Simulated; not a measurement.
Kinetic energies: the exact non-interacting value of the Kohn-Sham orbitals and orbital-free approximations, as 100 (|E| - |E exact|)/|E exact|, negative where the magnitude is too small. Species: S+ [Ne] 3s2 3p3; Mo [Kr] 4d5 5s1; Bh [Rn] 5f14 6d5 7s2. Calculated with a radial shooting solver on a logarithmic mesh with Libxc functionals: non-relativistic Kohn-Sham, PBE, spin-polarised, spherical densities, point nucleus. Every spin shell is full or empty, so the densities are truly spherical. Functionals are evaluated on that one density, not self-consistently.

| functional | S+ | Mo | Bh |
|---|---|---|---|
| exact (hartree) | 397.089 | 3975.27 | 36733.1 |
| Thomas-Fermi | -7.26 | -5.57 | -4.19 |
| TF + vW | +53.57 | +38.47 | +27.90 |
| TF + vW/5 | +4.91 | +3.24 | +2.23 |
| revAPBEK | +0.68 | +0.34 | +0.17 |
| Thakkar | -0.02 | -0.50 | -0.85 |
| LKT | +30.70 | +20.54 | +14.28 |
| PG1 | +24.87 | +16.19 | +11.10 |
| DePristo-Kress | +0.09 | -0.06 | -0.19 |

Timing: 3 timed runs behind this needed 0.13 to 0.33 s of wall time each, on one thread (processor not recorded).
